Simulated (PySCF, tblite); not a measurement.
Isomers of C8H11 (doublet state), one GFN2-xTB conformer each. Single-point energies are computed at B3LYP/pcH-1 (PySCF, gas phase, no added dispersion term), electronic only. GFN2-xTB treats the open shell by occupation alone, and not every SCF solution was tested for stability.

Question: Rank them by B3LYP/pcH-1 energy, lowest first (kJ/mol).
A. `[CH3:1][CH:2]([CH3:3])[C:4]1=[C:5][CH:6]=[CH:7][CH2:8]1` (doublet state) with C1–C2–C4–C5 -6°
B. `[CH:1]#[C:2][C@@H:3]1[CH2:4][C@@H:5]1[CH:6][CH2:7][CH3:8]` (doublet state) with C4–C5–C6–C7 163°, C5–C6–C7–C8 99°
C. `[CH3:1][CH2:2][C:3]1=[C:4][CH:5]=[CH:6][CH2:7][CH2:8]1` (doublet state) with C1–C2–C3–C4 -105°, C3–C4–C5–C6 16°, C5–C6–C7–C8 -28°, C6–C7–C8–C3 49°, C2–C3–C8–C7 143°

Answer: C (0.0), A (27.7), B (110.5).

As drawn, the highest has a three-membered ring, which the lowest lacks. GFN2-xTB itself gives, in the same order: 0.0, 25.3, 86.7. Both levels put the same isomer lowest; measured from each level's own lowest isomer, the values differ by up to 23.8 kJ/mol (C#C[C@@H]1C[C@@H]1[CH]CC: 86.7 against 110.5).

Question: What happens when harmonic zero-point energies from GFN2-xTB frequencies are added?

Answer: 
```
                  SMILES  ZPE (kJ/mol)  electronic (kJ/mol)  with ZPE (kJ/mol)
          CCC1=[C]C=CCC1         426.5                  0.0                0.0
        CC(C)C1=[C]C=CC1         424.2                 27.7               25.5
C#C[C@@H]1C[C@@H]1[CH]CC         416.4                110.5              100.3
```

The zero-point energies span 10.1 kJ/mol. The order is unchanged.

Wall time of the runs with 19 atoms in the input: PySCF (3 runs), 84 s to 2.1 min each. They ran on one thread of various Arm Neoverse and Intel Xeon processors. The hosts were shared with other jobs.
